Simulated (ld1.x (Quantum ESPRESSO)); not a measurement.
Building the PAW potential for Pb (PBEsol, scalar-relativistic).

ld1.x (Quantum ESPRESSO) 7.5 was run on this input:

```
&input
   title='Pb', zed=82., rel=1, dft='PBESOL', iswitch=3,
   config='[Xe] 4f14 5d10 6s1 6p0 6d-2',
   nld=3, rlderiv=2.15, eminld=-5.0, emaxld=5.0, deld=0.02
 /
 &inputp
   pseudotype=3, lpaw=.true., tm=.true., lloc=-1, rcloc=1.60,
   nlcc=.true., new_core_ps=.true., rcore=0.95,
   which_augfun='PSQ', rmatch_augfun=1.25,
   file_pseudopw='Pb.UPF', file_wfcaegen='ae.wfc', file_wfcncgen='nc.wfc', file_beta='beta', file_chi='chi', file_wfcusgen='us.wfc'
 /
5
6S  1  0   1.00   0.00  1.50  1.60  0.0
6S  1  0   0.00  -2.45  1.50  1.60  0.0
6P  2  1   0.00   0.00  1.65  1.95  0.0
6P  2  1   0.00  -0.30  1.65  1.95  0.0
6D  3  2  -2.00   0.40  1.40  1.80  0.0
 &test
   configts(1)='6s1 6p0'
 /
```

Command:

```bash
ld1.x < Pb.in > Pb.out
```

Resulting log (shortened: banner, matrices, multipoles, cross overlaps and the repeated all-electron block are left out):

```
[... start of the log left out ...]
     s(4F/4F) =  1.000000  <r> =   0.4538  <r2> =    0.2467  r(max) =   0.3476
     s(5D/5D) =  1.000000  <r> =   1.2759  <r2> =    1.8781  r(max) =   1.0707
     s(6S/6S) =  1.000000  <r> =   2.0860  <r2> =    4.8608  r(max) =   1.8791
     s(6P/6P) =  1.000000  <r> =   2.5705  <r2> =    7.3939  r(max) =   2.2951

     ------------------------ End of All-electron run ------------------------

     --------------------- Generating PAW atomic setup --------------------

      Generating local potential from pseudized AE potential:
      Matching radius rcloc =   1.6000

      Local pseudo, rcloc= 1.597 Estimated cut-off energy=     9.27 Ry

      Computing core charge for nlcc:

       r > 0.96 : true rho core
      Core charge pseudized with two Bessel functions
      Integrated core pseudo-charge :  27.83
      Wfc-us  6S rcutus= 1.597  Estimated cut-off energy=    46.62 Ry
      Wfc-us  6S rcutus= 1.597  Estimated cut-off energy=    46.91 Ry
      Wfc-us  6P rcutus= 1.951  Estimated cut-off energy=    18.59 Ry
      Wfc-us  6P rcutus= 1.951  Estimated cut-off energy=    20.52 Ry
      Wfc-us  6D rcutus= 1.810  Estimated cut-off energy=    65.10 Ry

     Required augmentation: PSQ   radius:    1.250000

     Q pseudized with Bessel functions
     Expected ecutrho=     255.5170 due to l1=  2   l2=  2

 %%%%%%%%%%%%%%%%%%%%%%%%%%%%%%%%%%%%%%%%%%%%%%%%%%%%%%%%%%%%%%%%%%%%%%%%%%%%%%
     Error in routine new_paw_hamiltonian (1):
     negative rho
 %%%%%%%%%%%%%%%%%%%%%%%%%%%%%%%%%%%%%%%%%%%%%%%%%%%%%%%%%%%%%%%%%%%%%%%%%%%%%%

     stopping ...
```

The run stopped because the spherical valence density built from the smooth waves and the augmentation charge turned negative at some radius.

The run took about 0.14 s on one core of a shared server CPU.
